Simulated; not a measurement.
Reaction (substitution at a C–Si bond): `C#CCC[SiH3]` + H₂S → `C#CCCS` + SiH₄

Gas-phase electronic energies from the program, PBE0-D4/def2-TZVP geometries. CCSD(T)/CBS adds triple-zeta CCSD(T) − MP2 to the extrapolated MP2 energy (def2 sets, frozen cores). This one scheme is used for every species. DFT in def2-TZVPP. B3LYP here is the variant with VWN-RPA as its local correlation; programs differ in this. One conformer a species, not always the lowest.

`C#CCC[SiH3]`:

Cartesian coordinates in Å:
```
C -0.400 -2.844 1.309
C -0.406 -1.895 0.575
C -0.395 -0.726 -0.290
C 0.327 0.471 0.338
Si 0.351 1.991 -0.765
H -0.399 -3.690 1.955
H 0.079 -0.994 -1.241
H -1.429 -0.456 -0.533
H -0.150 0.732 1.288
H 1.358 0.194 0.580
H 1.069 3.106 -0.094
H 1.034 1.684 -2.052
H -1.039 2.429 -1.071
```

H₂S:

Cartesian coordinates in Å:
```
S 0.593 0.012 -0.179
H -0.211 -0.945 0.305
H -0.381 0.933 -0.126
```

`C#CCCS`:

```xyz
11

C    -0.096   -1.300   -1.876
C    -0.385   -0.443   -1.087
C    -0.701    0.591   -0.116
C     0.411    0.794    0.910
S     0.682   -0.627    1.994
H     0.148   -2.058   -2.583
H    -1.631    0.333    0.400
H    -0.875    1.535   -0.645
H     0.143    1.613    1.580
H     1.345    1.063    0.412
H     0.960   -1.501    1.012
```

SiH₄:

```xyz
5

Si    0.000    0.000    0.000
H    -0.130   -1.101   -0.987
H     0.133   -0.571    1.364
H    -1.207    0.863   -0.059
H     1.203    0.809   -0.318
```

Question: Is it downhill or uphill in electronic energy at CCSD(T)/CBS, and by how much? (An estimate is asked.)

Answer: the program gave: Uphill: ΔE = +0.38 eV.

Question: What do these levels give: r2SCAN-D4, PBE0-D4, B3LYP-D4, ωB97X-V, B2PLYP, r2SCAN, B3LYP, SCS-MP2/def2-TZVPP, MP2/def2-QZVPP, SCS-MP2/def2-QZVPP, HF/CBS(def2), CCSD/CBS(def2)? (An estimate is asked.)

Answer: Computed: r2SCAN-D4 0.39, PBE0-D4 0.38, B3LYP-D4 0.36, ωB97X-V 0.36, B2PLYP 0.37, r2SCAN 0.39, B3LYP 0.38, SCS-MP2/def2-TZVPP 0.35, MP2/def2-QZVPP 0.37, SCS-MP2/def2-QZVPP 0.36, HF/CBS(def2) 0.38, CCSD/CBS(def2) 0.40 eV.

Largest T1 diagnostic among the species: 0.011.

Wall times of runs on species here (3 to 13 atoms): PBE0-D4/def2-TZVPP single point (4 runs), 0.25 to 2.8 s each on 2 to 4 threads; r2SCAN-D4/def2-TZVPP single point (4 runs), 0.45 to 4.9 s each on 2 to 4 threads; wB97X-V/def2-TZVPP single point (4 runs), 0.45 to 7.5 s each on 2 to 4 threads; PBE0-D4/def2-TZVP relaxation (4 runs), 0.6 to 28 s each on 2 to 4 threads; CCSD(T)/def2-QZVPP single point (2 runs), 8 to 12 s each on 2 threads; CCSD(T)/def2-TZVPP single point (4 runs), 0.3 s to 2.8 min each on 2 to 4 threads. The processor was Arm Neoverse V2 (where recorded). Some hosts were shared, so the times are rough. The program was a development build.
